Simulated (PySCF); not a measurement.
## Spinor energies of Ac⁶⁰⁺ (actinium, charge +60)

Start: [Ar] 3d10 4s1; 4s1/2 filled at m_j = +1/2. Calculated with PySCF 2.14 in an uncontracted even-tempered set (16 s from 11 bohr⁻², ratio 2.8; 13 p from 14 bohr⁻², ratio 2.8; 8 d from 24 bohr⁻², ratio 2.8; 4 f from 53 bohr⁻², ratio 3): generalised Hartree-Fock with the X2C-1e Hamiltonian and a Gaussian nucleus; one run each with spin-orbit coupling (SO) switched off, then screened by Boettger's factors.

```csv
spinor shell,electrons,"ε, spin-free (eV)","ε, screened SO (eV)",weight of nominal j (screened SO),"rms radius, screened SO (bohr)"
1s1/2,2,-111104.5,-111044.8,1.000,0.0161
2s1/2,2,-23608.1,-23590.2,1.000,0.0648
2p1/2,2,-20451.5,-22849.3,1.000,0.0545
2p3/2,4,-20451.5,-19579.2,1.000,0.0636
3s1/2,2,-8457.1,-8452.2,1.000,0.164
3p1/2,2,-7552.8,-8129.6,1.000,0.155
3p3/2,4,-7552.8,-7338.1,1.000,0.171
3d3/2,4,-6748.3,-6846.7,1.000,0.148
3d5/2,6,-6748.3,-6681.5,1.000,0.152
4s1/2,1,-4156.9,-4155.8,1.000,0.332
```

```tsv
quantity	spin-free	screened SO
E (hartree)	-22634.24974	-22697.99484
M_J	1/2	1/2
⟨J²⟩	0.750	0.750
⟨L²⟩	0.000	0.144
⟨S²⟩	0.750	0.894
```

Each row is a mean over spinors that exchange with the open shell spreads, by up to 7.855 eV (3s1/2).

Breit and QED terms are absent; they matter most for the inner s and p1/2 levels.

Densities and radii are taken from the X2C orbitals without a picture-change correction, which distorts them close to the nucleus.

Without spin-orbit coupling the j labels of p, d and f shells carry no meaning; the spin-free column gives the mean over the occupied spinors of each nl shell.
